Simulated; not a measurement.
Results of a calculation; reference values are marked as such.
Problem. The mean radii <r> (bohr) of the occupied orbitals of an atom or ion are listed with their occupations. Code: a radial shooting solver on a logarithmic mesh with Libxc functionals. Model: Dirac Kohn-Sham, LB94 model potential, spin-unpolarised, spherical densities, finite nucleus; Fermi nuclear charge, rms radius of each element as measured or else 0.836 A^(1/3) + 0.57 fm.

orbital  occ.      <r>
1s1/2       2  0.01161
2s1/2       2  0.04776
2p1/2       2  0.03795
2p3/2       4  0.04966
3s1/2       2   0.1252
3p1/2       2   0.1166
3p3/2       4   0.1375
3d3/2       4   0.1178
3d5/2       6   0.1238
4s1/2       2   0.2700
4p1/2       2   0.2663
4p3/2       4   0.3057
4d3/2       4   0.2987
4d5/2       6   0.3098
4f5/2       6   0.2911
4f7/2       8   0.2964
5s1/2       2   0.5421
5p1/2       2   0.5557
5p3/2       4   0.6361
5d3/2       4   0.6844
5d5/2       6   0.7095
6s1/2       2    1.102
6p1/2       2    1.175
5f5/2       6   0.8570
5f7/2       1   0.8726
6p3/2       4    1.342

Name the element and its charge. Open shells, if any, fill j = l - 1/2 first.

Solution. Z = 102, nobelium, charge +9: No9+ in [Rn] 5f7. The 1s radius gives Z: for a bare nucleus <r> = (2 gamma + 1)/(2Z) with gamma = sqrt(1 - (Z/c)^2), 0.01145 bohr for Z = 102, and screening makes it slightly larger (0.01161 here). The occupations add up to 93, and the charge is Z minus that.

Run time: the calculation behind this took 0.21 s of wall time on one thread (processor not recorded).
